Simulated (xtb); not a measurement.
CH$_{2}$I (SMILES [CH2]I), doublet, geometry from GFN2-xTB; xtb 6.7.1 with GFN2-xTB with ALPB(water).

This input is right and runs as meant.

Here is a job for xtb.
```
$ xtb mol.xyz --gfn 2 --chrg 0 --uhf 1 --alpb water --json

# file mol.xyz
4

C     -1.76238477    -0.01833772     0.07881161
I      0.28516808     0.00308136    -0.00770438
H     -2.28046389     0.90745591    -0.05339585
H     -2.25913562    -0.96074191    -0.01114158
```

It converges to -6.88111 Eh.

Edit:
```diff
-$ xtb mol.xyz --gfn 2 --chrg 0 --uhf 1 --alpb water --json
+$ xtb mol.xyz --gfn 2 --chrg 0 --uhf 1 --alpb acteone --json
```

Problem. What happens when this is run?

Solution. The solvent name is misspelt. The program stops before any SCF cycle: `-1- solv_model_loadInternalParam: solvent: 'acteone' is not parametrized`.

Edit:
```diff
-C     -1.76238477    -0.01833772     0.07881161
+C    -1,76238477   -0.01833772    0.07881161
```

Problem. What happens when this is run?

Solution. A coordinate of atom 1 has a decimal comma. The run ends without an error, but with the wrong result: -5.25373 Eh against -6.88111 Eh for the correct input (1021.2 kcal/mol). Signs: gap 1.49 eV in place of 3.67 eV; gradient norm 6.673 Eh/bohr in place of 0.003 Eh/bohr.

Edit:
```diff
-$ xtb mol.xyz --gfn 2 --chrg 0 --uhf 1 --alpb water --json
+$ xtb mol.xyz --gfn 2 --chrg 0 --uhf 1 --alpb water --iterations 3 --json
```

Problem. What happens when this is run?

Solution. --iterations 3 is too few SCF cycles. The run doesn't converge: `-1- scf: Self consistent charge iterator did not converge`.

Edit:
```diff
 # file mol.xyz
-4
+3
-H     -2.28046389     0.90745591    -0.05339585
```

Problem. Predict the outcome of the edited job.

Solution. The line of atom 3 (H) was lost. The run ends without an error, but with the wrong result: -6.31093 Eh against -6.88111 Eh for the correct input (357.8 kcal/mol). Signs: gap 0.88 eV in place of 3.67 eV; gradient norm 0.040 Eh/bohr in place of 0.003 Eh/bohr.
